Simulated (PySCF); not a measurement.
Correlation energy of Cf⁸⁰⁺ (californium, charge +80)

[Ar], closed-shell 1S. All numbers are calculated (PySCF 2.14, no relativity, point nucleus, in an uncontracted even-tempered set (16 s from 30 bohr⁻², ratio 2.5; 10 p from 38 bohr⁻², ratio 2.5; 4 d from 150 bohr⁻², ratio 2.7; 4 f from 230 bohr⁻², ratio 2.7)). Frozen: 1s2; 16 electrons correlated; the 17 highest virtual orbitals of each spin left out.

MP2 pair energies summed by pair of shells (mhartree):

| pair | energy | share (%) |
| --- | --- | --- |
| 3p-3p | -192.62 | 30.2 |
| 2p-2p | -180.38 | 28.2 |
| 2p-3p | -122.98 | 19.3 |
| 2s-2p | -50.86 | 8.0 |
| 3s-3p | -27.36 | 4.3 |
| 2s-3p | -23.35 | 3.7 |
| 2p-3s | -16.98 | 2.7 |
| 2s-2s | -10.35 | 1.6 |
| 3s-3s | -7.64 | 1.2 |
| 2s-3s | -6.24 | 1.0 |

Total MP2 correlation energy: -638.74 mhartree.

At this charge a non-relativistic calculation is a model, useful for the Z dependence of the correlation energy.
